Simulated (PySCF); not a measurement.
Saddle point of CH4BFO, closed shell (CH₄BFO ([CH3][O][BH][F]) → CH₂BFO ([F][B]1[CH2][O]1) + H₂; bonds formed: B1–C4, H2–H5; bonds broken: B1–H2, C4–H5), PBE0-D4/def2-TZVP structure:

B1  (0.010, -0.723, -0.072)
H2  (0.522, -0.787, -1.303)
O3  (-1.245, -0.102, -0.086)
C4  (-0.248, 0.793, 0.362)
H5  (0.859, -0.040, -0.758)
F6  (0.439, -1.774, 0.649)
H7  (-0.138, 1.699, -0.232)
H8  (-0.198, 0.934, 1.441)
(Å)

Energies are electronic, without zero-point energy. Barriers and step energies count from the start structure reached by relaxing down the imaginary mode; all methods use the PBE0-D4 structures, on which another method's saddle can fall below an end. Computed with PySCF 2.14 with density fitting (its default auxiliary sets; JK sets also for MP2 and CCSD(T)) (basis: def2-TZVPP, with def2-QZVPP for the basis limit); correlated methods freeze the cores. B3LYP uses VWN-RPA correlation. Extrapolation: Hartree–Fock as exp(−7.88 √X), correlation as X^−2.97.

| method | barrier (kcal/mol) | step energy (kcal/mol) |
| --- | --- | --- |
| SPW92 | 60.09 | 51.88 |
| PBE-D4 | 64.88 | 46.17 |
| r2SCAN-D4 | 69.68 | 48.77 |
| PBE0-D4 | 70.42 | 50.22 |
| B3LYP-D4 | ? | 50.18 |
| BHLYP-D4 | 83.83 | 55.09 |
| wB97M-V | 75.58 | 49.79 |
| HF | ? | 57.86 |
| MP2 | ? | 49.24 |
| CCSD | 80.68 | 51.92 |
| CCSD(T) | 77.58 | 50.33 |

Q: Fill in the withheld barriers. (Judge from chemistry; the value comes from the calculation.)

A: Computed: HF 98.05; MP2 75.53; B3LYP-D4 76.54 kcal/mol. Each is the energy of the saddle less that of the start structure, by the same method.

For comparison, the barrier by CCSD(T) at an estimated basis limit (MP2 extrapolated from triple and quadruple zeta, plus CCSD(T) − MP2 in triple zeta) is 77.16 kcal/mol.

The T1 diagnostic stays at or below 0.015.

Labels in which every atom is bracketed show which atoms are joined, not bond orders.

For scale, one of the runs: CCSD(T)/def2-TZVPP, 180 basis functions, launched by `OMP_NUM_THREADS=4 python run.py`. Time: 6.7 min of wall clock on 4 CPU threads of an AMD EPYC; the host was shared. Peak host memory: 2 GiB.
